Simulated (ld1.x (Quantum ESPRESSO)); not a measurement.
**Plane-wave convergence, TM potential for bismuth**

* Element: bismuth (Bi)
* Generator: ld1.x (Quantum ESPRESSO) 7.5
* Type: norm-conserving Troullier–Martins (Kleinman–Bylander form)
* Functional: revPBE
* Relativity: fully relativistic
* Frozen core: [Xe] 4f14
* Valence charge: 15
* Reference configuration: 5d10 6s2 6p3
* Partial waves: 6s (bound): rc 1.75 bohr; 5d (bound): rc 1.40 bohr; 6p (bound): rc 2.55 bohr
* Local potential: the p channel
* Core correction: a·sin(br)/r model core inside 0.75 bohr

Open shells are filled in proportion to 2j + 1 (rel_dist='average').

The pseudo-atom Hamiltonian at the reference potential is diagonalised in spherical Bessel functions j_l(qr) that vanish at 20 bohr, with q² up to the cutoff. All-electron valence levels (Ry): 6s -1.0533, 5d3/2 -2.1099, 5d5/2 -1.8898, 6p1/2 -0.4355, 6p3/2 -0.2944.

Problem. How do the lowest levels (Ry) of each channel move with the cutoff, and are there ghosts?

Solution.

| cutoff (Ry) | s #1 | s #2 | d3/2 #1 | d5/2 #1 | p1/2 #1 | p1/2 #2 | p3/2 #1 | p3/2 #2 | f #1 | Σ f·Δε (mRy) |
| --- | --- | --- | --- | --- | --- | --- | --- | --- | --- | --- |
| 8 | -1.0187 | -0.0484 | -0.0122 | -0.0226 | -0.3247 | 0.0153 | -0.3247 | 0.0153 | 0.1021 | 19688.4 |
| 18 | -1.0403 | -0.0499 | -0.9154 | -0.9274 | -0.3325 | 0.0147 | -0.3325 | 0.0147 | 0.1021 | 10580.3 |
| 35 | -1.0517 | -0.0505 | -2.0010 | -1.8211 | -0.3330 | 0.0147 | -0.3330 | 0.0147 | 0.1021 | 851.5 |
| 50 | -1.0528 | -0.0506 | -2.1066 | -1.8882 | -0.3330 | 0.0147 | -0.3330 | 0.0147 | 0.1021 | 24.2 |
| 80 | -1.0532 | -0.0506 | -2.1094 | -1.8894 | -0.3330 | 0.0147 | -0.3330 | 0.0147 | 0.1021 | 4.6 |
| 120 | -1.0533 | -0.0506 | -2.1099 | -1.8898 | -0.3330 | 0.0147 | -0.3330 | 0.0147 | 0.1021 | 0.1 |
| 400 | -1.0533 | -0.0506 | -2.1099 | -1.8898 | -0.3330 | 0.0147 | -0.3330 | 0.0147 | 0.1021 | 0.0 |

Result: no extra level below or beside the all-electron valence levels (s, d3/2, d5/2, p1/2, p3/2, f tested); 10 mRy is reached at 60 Ry and 1 mRy at 100 Ry.

The potential misses its own reference levels by up to 1.4 eV, so it is not fit for use. Its largest configuration-test error is -376 meV.

Cost: the run behind this took 2.9 s of wall time on one thread (processor not recorded).
